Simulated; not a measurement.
Reactions of AlClGeH₄ (`[Cl][AlH][GeH3]`).

Isolated molecules relaxed with PBE0-D4/def2-TZVP; ΔE leaves out vibrations. CCSD(T)/CBS is the MP2 limit (def2-TZVPP, def2-QZVPP) plus CCSD(T) − MP2 in def2-TZVPP, frozen cores. This one scheme is used for every species. For Ge outer-core shells are correlated without core-valence functions, which leaves a few kJ/mol of doubt a bond. Scalar relativity is left out up to krypton. Each species was taken in one conformer, which may not be the lowest. Close contacts that the SMILES don't draw, and that count in the energies: H···Al 1.99 Å in `B[NH][AlH][Cl]`.

(1) Order these by ΔE at CCSD(T)/CBS, lowest first. (An estimate is asked.)
A. `[Cl][AlH][GeH3]` + `OCC=S` → `S=[CH][GeH3]` + `O[CH2][AlH][Cl]`
B. `[Cl][AlH][GeH3]` + `N[SiH](O)F` → `O[SiH](F)[NH][GeH3]` + `[AlH2][Cl]`
C. `[Cl][AlH][GeH3]` + SiH₄ → `[SiH3][GeH3]` + `[AlH2][Cl]`
D. `[Cl][AlH][GeH3]` + `C[SiH2]C[SiH2]Cl` → `[CH3][AlH][GeH3]` + `Cl[SiH2]C[SiH2]Cl`
E. `[Cl][AlH][GeH3]` + `BN` → `B[NH][AlH][Cl]` + GeH₄
F. `[Cl][AlH][GeH3]` + `[SiH3]Cl` → `[SiH3][AlH][GeH3]` + Cl₂
G. `[Cl][AlH][GeH3]` + `CBF` → `FB[CH2][GeH3]` + `[AlH2][Cl]`
H. `[Cl][AlH][GeH3]` + `OBS` → `SB[O][AlH][Cl]` + GeH₄

Largest T1 diagnostic: 0.016, for `OCC=S`.

## Answers

(1) H (-1.22 eV), E (-0.49 eV), C (+0.15 eV), B (+0.24 eV), G (+0.33 eV), A (+0.66 eV), D (+0.75 eV), F (+4.44 eV).

Wall-clock times of runs on species here: PBE0-D4/def2-TZVP vibrational analysis (21 runs), 2.9 s to 7.1 min each. They ran on 2 to 4 threads of various AMD EPYC, Arm Neoverse and Intel Xeon processors (where recorded), plus one NVIDIA H100 GPU for 2 of the runs. Some shared hosts and GPUs; development build.
